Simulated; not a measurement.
All-electron atom: neutral praseodymium in [Xe] 4f3 6s1 5f1 (not the ground configuration). Method: Dirac Kohn-Sham, Wu-Cohen GGA, spin-unpolarised, spherical densities, finite nucleus; open shells fill j = l - 1/2 first; Fermi nuclear charge, rms radius 4.8919 fm; computed with a radial shooting solver on a logarithmic mesh with Libxc functionals.

Spin-orbit splittings of the eigenvalues, e(l+1/2) - e(l-1/2), with zeta = 2 splitting/(2l+1) and mean radii in bohr:

| shell | occ. | splitting (eV) | zeta (eV) | <r> j=l-1/2 | <r> j=l+1/2 |
|---|---|---|---|---|---|
| 2p | 6 | 482.3 | 321.5 | 0.08605 | 0.09236 |
| 3p | 6 | 95.53 | 63.69 | 0.2617 | 0.2741 |
| 3d | 10 | 20.59 | 8.237 | 0.2452 | 0.2491 |
| 4p | 6 | 20.59 | 13.73 | 0.6404 | 0.6684 |
| 4d | 10 | 3.609 | 1.444 | 0.7220 | 0.7321 |
| 5p | 6 | 2.802 | 1.868 | 1.703 | 1.791 |

Empty levels of this run are not shown, since the potential may be unsettled where no density lies.

Run time: the run behind this needed 0.31 s on one thread (processor not recorded).
